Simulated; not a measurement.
Values are calculated unless marked as measured or tabulated.
Rh4+, 41 electrons, occupied as [Ar] 3d10 4s2 4p5.75 4d5 5d0.25 (fractional occupations, a model configuration).

Level of theory: scalar-relativistic Kohn-Sham, LDA (Slater exchange, Perdew-Zunger correlation), spin-polarised, spherical densities, finite nucleus; open shells are filled with parallel spins first (spin-orbit coupling, left out, can overturn this in heavy ions); Fermi nuclear charge, rms radius 4.4945 fm (a radial shooting solver on a logarithmic mesh with Libxc functionals).

Energy parts (eV):
total: -129932.185
kinetic: 134531.515
electron-nucleus: -311456.966
Hartree: 50588.716
exchange-correlation: -3595.451

Orbitals (lengths in bohr, moments of r in powers of bohr):
orbital  occ.  eigenvalue (eV)      <r>
1s up       1        -23065.63  0.03266
1s down     1        -23065.55  0.03266
2s up       1        -3394.628   0.1421
2s down     1        -3393.618   0.1421
2p up       3        -3050.395   0.1238
2p down     3        -3049.577   0.1238
3s up       1        -653.1438   0.3914
3s down     1        -652.3965   0.3912
3p up       3        -540.0224   0.3910
3p down     3        -539.2091   0.3907
3d up       5        -358.6543   0.3705
3d down     5        -357.5955   0.3701
4s up       1        -139.1934   0.9643
4s down     1        -134.9502   0.9619
4p up       3        -106.4156    1.048
4p down  2.75        -102.0690    1.047
4d up       5         -58.4911    1.289
4d down     0         -54.2325    1.302
4f up       0         -20.4844    2.633
4f down     0         -18.2909    2.977
5s up       0         -42.9809    2.250
5s down     0         -40.4485    2.304
5p up       0         -34.4735    2.552
5p down     0         -32.3720    2.629
5d up    0.25         -22.7873    3.339
5d down     0         -21.4100    3.479
6d up       0         -12.6495    5.995
6d down     0         -12.1637    6.216

The highest occupied level is 5d up at -22.787 eV. The configuration is held as typed, so some empty levels lie below it. Summed over all electrons, <r^2> = 25.31 bohr^2, which gives a Langevin (diamagnetic) susceptibility term of -20 x 10^-6 cm^3/mol. The density falls to 0.001 e/bohr^3 at r = 3.29 bohr. The electron density at the nucleus is 1.233e+05 e/bohr^3 (large components only). Spin moment in Bohr magnetons: 5.5.

Timing: the run behind this took 0.15 s (wall time) on one thread (processor not recorded).
